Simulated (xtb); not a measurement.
GeI$_{4}$, singlet, at a GFN2-xTB geometry; GFN2-xTB with ALPB(water) (xtb).

A correct input:

Here is a job for xtb.
```
$ xtb mol.xyz --gfn 2 --chrg 0 --uhf 0 --alpb water --json

# file mol.xyz
5

I     -0.93737717     2.25630829    -0.76722226
Ge    -0.00000000    -0.00000000     0.00000000
I     -1.74843862    -1.82920992    -0.39393718
I      0.56773246     0.11521228     2.49452181
I      2.11808334    -0.54231065    -1.33336237
```

It converges to -17.39332 Eh.

Edit:
```diff
-$ xtb mol.xyz --gfn 2 --chrg 0 --uhf 0 --alpb water --json
+$ xtb mol.xyz --gfn 3 --chrg 0 --uhf 0 --alpb water --json
```

Predict the outcome of the edited job.

--gfn 3 names no method. The program accepts it and gives the same energy as the correct input, -17.39332 Eh, so here the slip does no harm.

Edit:
```diff
 # file mol.xyz
-5
+6
```

Predict the outcome of the edited job.

The first line of the XYZ file counts one atom too many. The program stops before any SCF cycle: `-1- Error: Atom number missmatch in xyz file`.

Edit:
```diff
-I     -0.93737717     2.25630829    -0.76722226
+I    -1.77138613    4.26380472   -1.44983995
-I     -1.74843862    -1.82920992    -0.39393718
-I      0.56773246     0.11521228     2.49452181
-I      2.11808334    -0.54231065    -1.33336237
+I    -3.30407014   -3.45670577   -0.74443338
+I     1.07285886    0.21771966    4.71396303
+I     4.00259742   -1.02481860   -2.51968970
```

Predict the outcome of the edited job.

Coordinates in bohr were typed where the program reads ångström. The run ends without an error, but with the wrong result: -17.03273 Eh against -17.39332 Eh for the correct input (226.3 kcal/mol). Signs: gap 0.00 eV in place of 2.67 eV; gradient norm 0.011 Eh/bohr in place of 0.000 Eh/bohr.

Edit:
```diff
-$ xtb mol.xyz --gfn 2 --chrg 0 --uhf 0 --alpb water --json
+$ xtb mol.xyz --gfn 2 --chrg 0 --uhf 0 --alpb water --charge=0 --json
```

What does the program do after this edit?

An option is misspelt. The program ignores the option; the run is otherwise unchanged.
